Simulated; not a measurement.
Reactions of C2H9BOSi, SMILES `B[SiH](C)OC`.

Gas-phase electronic energies from the program, PBE0-D4/def2-TZVP geometries. CCSD(T)/CBS is the MP2 limit (def2-TZVPP, def2-QZVPP) plus CCSD(T) − MP2 in def2-TZVPP, frozen cores. This one scheme is used for every species, atoms too. For atomizations the MP2-based limit and the directly extrapolated one differ by several kJ/mol either way, and by 10 to 25 for some Ge, Se and Sn compounds, so smaller differences from it don't rank the levels. Functionals use def2-TZVPP. No spin–orbit coupling; open shells (•) take unrestricted orbitals. Spin–orbit coupling would lower the free atoms: a little for B, C, O, Si. def2 core potentials past Kr. Bonds to In, Te are less sure, by a few kJ/mol each and by 10 to 20 or more in all where they break to atoms, as the def2 sets lack core-valence functions. Each species was taken in one conformer, which may not be the lowest.

```
                                                                     reaction  HF/CBS(def2) (kJ/mol)  ωB97M-V (kJ/mol)  MP2/CBS(def2) (kJ/mol)
                                  `B[SiH](C)OC` → B• + 2 C• + 9 H• + O• + Si•                   3857              5088                    5114
                                    `B[SiH](C)OC` + H₂O → `B[SiH](O)OC` + CH₄                   -129              -112                    -111
                             `B[SiH](C)OC` + `C=CCN` → `BNCC=C` + `CO[SiH2]C`                   -189              -196                    -199
                         `B[SiH](C)OC` + `NC[TeH]` → `BNC[TeH]` + `CO[SiH2]C`                   -184              -192                    -196
                                       `B[SiH](C)OC` + H₂ → `B[SiH2]OC` + CH₄                    -49               -24                     -19
                                    `B[SiH](C)OC` + CH₄ → `CO[SiH](C)C` + BH₃                    -29               -27                     -30
                                               `B[SiH](C)OC` → `COB(C)[SiH3]`                    -50               -73                     -66
            `B[SiH](C)OC` + `CO[Si](O)(O)O` → `CO[SiH](C)O[Si](O)(O)O` + `BC`                   -284              -279                    -288
`B[SiH](C)OC` + `C=[CH][In]([F])[F]` → `B[SiH](F)OC` + `C=[CH][In]([CH3])[F]`                    -84               -80                     -88
                                       `B[SiH](C)OC` → `[BH2]`• + `CO[SiH]C`•                    272               382                     375
```

Q: Give the CCSD(T)/CBS values in the same order. (Best estimate.)

A: The calculation gave: 5071, -109, -191, -188, -24, -23, -70, -276, -83, 377 kJ/mol.

Largest T1 diagnostic: 0.016, for `C=[CH][In]([F])[F]`.

Wall-clock times of runs on species here (2 to 19 atoms): PBE0-D4/def2-TZVPP single point (22 runs), 0.05 to 5.5 s each on 2 to 6 threads, plus one NVIDIA H100 GPU for one of the runs; B97M-V/def2-TZVPP single point (20 runs), 0.15 to 12 s each on 2 to 6 threads, plus one NVIDIA H100 GPU for one of the runs; PBE0-D4/def2-TZVP relaxation (22 runs), 0.15 to 49 s each on 2 to 6 threads, plus one NVIDIA H100 GPU for one of the runs; PBE0-D4/def2-TZVP vibrational analysis (19 runs), 0.15 s to 3.8 min each on 2 to 4 threads. They ran on various AMD EPYC, Arm Neoverse and Intel Xeon processors (where recorded). Some hosts and some GPUs were shared, and the program was a development build.
